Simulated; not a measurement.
Calculated with an electronic-structure code (gas phase, PBE0-D4/def2-TZVP geometries, no zero-point term in ΔE). CCSD(T)/CBS is the MP2 limit (def2-TZVPP, def2-QZVPP) plus CCSD(T) − MP2 in def2-TZVPP, frozen cores. DFT in def2-TZVPP. Elements past krypton have def2 core potentials. For Br, Sn outer-core shells are correlated without core-valence functions, which leaves a few kJ/mol of doubt a bond. Scalar relativity is left out up to krypton. One conformer a species, not always the lowest.

`FC([SiH3])Br` + `C[O][SnH]([OH])[Cl]` → `C[O][SnH]([Cl])[O][SiH3]` + `FCBr`  (ligand exchange at the Si–C bond)

```tsv
level	ΔE (kcal/mol)
PBE-D4	-25.4
PBE0-D4	-27.7
r2SCAN	-28.3
CCSD/def2-TZVPP	-30.9
HF/def2-QZVPP	-35.8
SCS-MP2/def2-QZVPP	-31.3
MP2/CBS(def2)	-30.2
CCSD/CBS(def2)	-30.4
```

Q: What does CCSD(T)/CBS give? (An estimate is asked.)

A: the program gave: -29.6 kcal/mol. The listed levels differ from it by 4.2, 1.9, 1.3, -1.3, -6.2, -1.7, -0.6, -0.8 kcal/mol.

Largest T1 diagnostic among the species: 0.013.

In def2-TZVPP, CCSD(T) changes the Hartree–Fock value by +5.1 kcal/mol (the triples alone add +0.8 kcal/mol) and MP2 changes it by +4.6 kcal/mol. From PBE to PBE0 (25 % exact exchange), in def2-TZVPP and without D4, ΔE moves by −2.3 kcal/mol.

CCSD(T)/CBS has its own doubt, a few kJ/mol and more with outer-core shells, so smaller differences from it don't rank the levels.

Wall times of runs on species here (5 to 13 atoms): PBE-D4/def2-TZVPP single point (4 runs), 0.8 to 6.5 s each on 2 to 4 threads, plus one NVIDIA H100 GPU for one of the runs; PBE0-D4/def2-TZVP relaxation (4 runs), 6.5 s to 3 min each on 2 to 4 threads, plus one NVIDIA H100 GPU for 2 of the runs. They ran on AMD EPYC 7R13 or Arm Neoverse V1 (where recorded). Some hosts and some GPUs were shared, so the times are rough. The program was a development build.
